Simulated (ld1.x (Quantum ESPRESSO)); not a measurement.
Scattering properties, TM potential for Au

gold (Au), norm-conserving Troullier–Martins (Kleinman–Bylander form), made with ld1.x (Quantum ESPRESSO) 7.5 (LDA (PZ), fully relativistic). Core [Xe] 4f14, reference 5d10 6s0.75 6p0.25. Waves: 6p (bound): rc 3.40 bohr; 5d (bound): rc 2.15 bohr; 5f channel at 0.05 Ry: rc 3.55 bohr; 6s (bound): rc 1.95 bohr. Local part: the s channel. Core correction: a·sin(br)/r model core, default radius (core density twice the valence density).

Open shells are filled in proportion to 2j + 1 (rel_dist='average').

The phase is arctan(r·u′/u) with u = r·R(r), unwrapped; energies in Ry, scanned from -3 to 5 Ry. A pole is an energy at which the radial function vanishes at the test radius. The pseudo phase is shifted by a multiple of π to meet the all-electron one at the reference energy, and phase errors are pseudo minus all-electron; the curves can meet again beyond the range given. Levels narrower than the energy grid can be missing from the lists of poles.

Question: For each channel, where are the poles, and over which energies does the pseudopotential scatter like the atom?

Answer:

```csv
channel,radius (bohr),reference energy (Ry),"poles, all-electron","poles, pseudo",unbroken range about the reference energy with phases within 0.05 rad,phase error 1 Ry above the reference energy (rad)
s,3.85,-0.48,"-0.17, 3.23","-0.17, 2.85",below 0.9,-0.008
p1/2,3.85,-0.12,"0.50, 4.04","0.49, 3.79",below 1.5,-0.007
p3/2,3.85,-0.08,"0.73, 4.47","0.71, 3.86",below 1.6,-0.008
d3/2,3.85,-0.64,"-0.60, 2.05","-0.60, 2.18",below 0.5,+0.018
d5/2,3.85,-0.52,"-0.48, 2.13","-0.48, 2.25",below 0.6,+0.024
f5/2,3.85,0.05,"1.96, 4.71",2.03,below 2.5,+0.020
f7/2,3.85,0.05,"1.97, 4.73",2.03,below 2.5,+0.020
```

Phases in the p1/2 channel:

```tsv
E (Ry)	all-electron	pseudo
-3.00	1.414	1.414
-2.52	1.398	1.398
-2.04	1.376	1.376
-1.56	1.341	1.341
-1.08	1.277	1.276
-0.60	1.097	1.096
-0.12	-0.516	-0.516
0.36	-1.507	-1.509
0.84	-1.681	-1.687
1.32	-1.839	-1.863
1.80	-2.328	-2.567
2.28	-4.108	-4.276
2.76	-4.508	-4.556
3.24	-4.623	-4.651
3.72	-4.683	-4.706
4.20	-4.726	-4.750
4.68	-4.766	-4.794
```

The run behind this took 2.8 s (wall time) on one thread (processor not recorded).
